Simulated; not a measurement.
Mulliken charges of C$_{2}$H$_{6}$GeO (`C=[CH][GeH2][OH]`) from r2SCAN/def2-TZVPP (PBE0-D4/def2-TZVP geometry).

```csv
atom,x (Å),y (Å),z (Å),charge (e)
C1,-1.056,1.123,-0.593,-0.139
C2,-1.022,-0.118,-0.122,-0.217
Ge3,0.598,-0.881,0.621,0.427
O4,1.944,0.252,0.319,-0.448
H5,-1.960,1.553,-1.015,0.084
H6,-0.179,1.763,-0.570,0.083
H7,-1.922,-0.728,-0.157,0.081
H8,0.907,-2.245,-0.032,-0.039
H9,0.546,-1.012,2.150,-0.016
H10,2.228,0.242,-0.597,0.186
```

By hand: the dipole of these point charges (1 e Å = 4.8032 D).

Σ q r = (-0.212, -0.253, -0.058) e Å, of length 0.335 e Å = 1.61 D.

How does the dipole of the full density compare? (Best estimate.)

The calculation gave: (-0.202, -0.091, -0.264) e Å, 1.66 D; the point charges give 0.97 times that, at 45° from its direction.

Point charges leave out the atoms' own dipoles, such as those of lone pairs, and Mulliken's split depends on the basis, so the two needn't agree.

Wall times of runs on this molecule (10 atoms): PBE0-D4/def2-TZVPP single point, 2.3 s; PBE0-D4/def2-TZVP relaxation, 21 s. They ran on 4 threads of Arm Neoverse V2. The hosts were shared with other jobs. The program was a development build.
